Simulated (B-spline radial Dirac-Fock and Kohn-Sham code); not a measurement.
Lr³⁺: photoemission with 1650 eV photons

System: lawrencium as Lr³⁺, configuration 1s2 2s2 2p6 3s2 3p6 3d10 4s2 4p6 4d10 4f14 5s2 5p6 5d10 5f14 6s2 6p6.

Level of theory: Dirac-Hartree-Slater photoionisation with all multipoles and Dirac-Fock thresholds; a radial atomic solver. The asymmetry parameter β is from the dipole term alone. Kinetic energies are from the vacuum level.

| subshell | electrons | binding (eV) | kinetic (eV) | σ (kb) | β |
| --- | --- | --- | --- | --- | --- |
| N3 (4p3/2) | 4 | 1558.1 | 91.87 | 113 | -0.25 |
| N4 (4d3/2) | 4 | 1227.2 | 422.8 | 159 | 0.07 |
| N5 (4d5/2) | 6 | 1149.3 | 500.7 | 253 | 0.57 |
| N6 (4f5/2) | 6 | 712.2 | 937.8 | 411 | 0.78 |
| N7 (4f7/2) | 8 | 690.8 | 959.2 | ? | ? |
| O1 (5s) | 2 | 551.8 | 1098.2 | 10.1 | 1.13 |
| O2 (5p1/2) | 2 | 461.3 | 1188.7 | 7.66 | 0.93 |
| O3 (5p3/2) | 4 | 345.0 | 1305.0 | 36.9 | 1.04 |
| O4 (5d3/2) | 4 | 211.7 | 1438.3 | 40.6 | 0.86 |
| O5 (5d5/2) | 6 | 194.4 | 1455.6 | 60.5 | 1.23 |
| O6 (5f5/2) | 6 | 44.19 | 1605.8 | 42.9 | 1.06 |
| O7 (5f7/2) | 8 | 41.62 | 1608.4 | 53.3 | 1.07 |
| P1 (6s) | 2 | 106.7 | 1543.3 | 2.33 | 1.25 |
| P2 (6p1/2) | 2 | 76.61 | 1573.4 | 1.60 | 1.14 |
| P3 (6p3/2) | 4 | 56.70 | 1593.3 | 5.85 | 1.15 |

Q: What are σ and β for N7 (4f7/2)?

A: σ = 524 kb, the largest of all subshells and 30 % of the total, and β = 0.82.

Run: 22 s of CPU time on 1 thread of Neoverse-N1 (shared host), peak memory 0.53 GiB.

Values without a named source are computed, but for edge energies of neutral atoms, which are taken from tables.
